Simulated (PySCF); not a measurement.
Multinuclear NMR of C$_{8}$H$_{11}$PSi

Molfile (atoms numbered from 1):
```
C8H11PSi
     RDKit          3D

 21 22  0  0  0  0  0  0  0  0999 V2000
    1.7967   -1.5785    0.6635 Si  0  0  0  0  0  4  0  0  0  0  0  0
    1.2124    0.2053    0.4004 C   0  0  0  0  0  0  0  0  0  0  0  0
    2.0039    1.2262    0.9006 C   0  0  0  0  0  0  0  0  0  0  0  0
    1.7196    2.9324    0.7932 P   0  0  0  0  0  0  0  0  0  0  0  0
    0.2375    2.9123   -0.1030 C   0  0  0  0  0  0  0  0  0  0  0  0
   -0.4181    1.7746   -0.5194 C   0  0  0  0  0  0  0  0  0  0  0  0
    0.0180    0.4761   -0.2794 C   0  0  0  0  0  0  0  0  0  0  0  0
   -0.7913   -0.6647   -0.7900 C   0  0  0  0  0  0  0  0  0  0  0  0
   -2.2881   -0.6158   -0.8477 C   0  0  0  0  0  0  0  0  0  0  0  0
   -1.6130   -1.5001    0.1540 C   0  0  0  0  0  0  0  0  0  0  0  0
    1.8065   -2.3019   -0.6102 H   0  0  0  0  0  0  0  0  0  0  0  0
    0.9217   -2.2571    1.6204 H   0  0  0  0  0  0  0  0  0  0  0  0
    3.1613   -1.5270    1.1928 H   0  0  0  0  0  0  0  0  0  0  0  0
    2.9139    0.9471    1.4198 H   0  0  0  0  0  0  0  0  0  0  0  0
   -0.1944    3.8736   -0.3543 H   0  0  0  0  0  0  0  0  0  0  0  0
   -1.3341    1.9000   -1.0838 H   0  0  0  0  0  0  0  0  0  0  0  0
   -0.3000   -1.2062   -1.5922 H   0  0  0  0  0  0  0  0  0  0  0  0
   -2.7926    0.2622   -0.4737 H   0  0  0  0  0  0  0  0  0  0  0  0
   -2.7833   -1.0723   -1.6918 H   0  0  0  0  0  0  0  0  0  0  0  0
   -1.6374   -2.5694    0.0103 H   0  0  0  0  0  0  0  0  0  0  0  0
   -1.6482   -1.1999    1.1903 H   0  0  0  0  0  0  0  0  0  0  0  0
  1  2  1  0
  2  3  2  0
  3  4  1  0
  4  5  2  0
  5  6  1  0
  6  7  2  0
  7  8  1  0
  8  9  1  0
  9 10  1  0
  7  2  1  0
 10  8  1  0
  1 11  1  0
  1 12  1  0
  1 13  1  0
  3 14  1  0
  5 15  1  0
  6 16  1  0
  8 17  1  0
  9 18  1  0
  9 19  1  0
 10 20  1  0
 10 21  1  0
M  END
```

- GIAO PBE0/pcSseg-1 shieldings
- coordinates at the GFN2-xTB level
- program: PySCF 2.14
- single conformer, no relativistic terms, no solvent model, fast rotation and ring inversion assumed for equivalent nuclei

Problem. Where does $^{31}$P resonate?

Solution. 
| atoms | environment | σ (ppm) | δ (ppm) |
| --- | --- | --- | --- |
| P4 | phosphorus bonded to 2 C, in a 6-membered ring | 103.0 | 184.8 |

Shieldings were converted by a linear fit to measured shifts: $^{31}$P: δ = 270.09 − 0.828σ (rms 18.1 ppm, 64 shifts vs H3PO4, solution or neat liquid). A few per cent of atoms miss by over 2 rms, more outside the fitted compound classes.

On a 300 MHz spectrometer $^{31}$P resonates near 121.4 MHz, so 1 ppm is 121.4 Hz.

Problem. Predict the $^{29}$Si NMR data.

Solution. 
| atoms | environment | σ (ppm) | δ (ppm) |
| --- | --- | --- | --- |
| Si1 | silicon bonded to C, 3 H | 417.1 | -62.9 |

Shieldings were converted by a linear fit to measured shifts: $^{29}$Si: δ = 279.94 − 0.822σ (rms 8.9 ppm, 72 shifts, 25.8 ppm with the 6 outliers that the fit left out vs TMS, solution or neat liquid). Occasional misses reach two or three times the rms, and more in compound classes unlike the fitted ones.

On a 600 MHz spectrometer $^{29}$Si resonates near 119.2 MHz, so 1 ppm is 119.2 Hz.

Time and hardware: the PBE0/pcSseg-1 NMR shielding run behind this (21 atoms in its input) took 49 s on one thread of Arm Neoverse V2, with a peak memory of 1.1 GiB. The host was shared, so the time is rough.
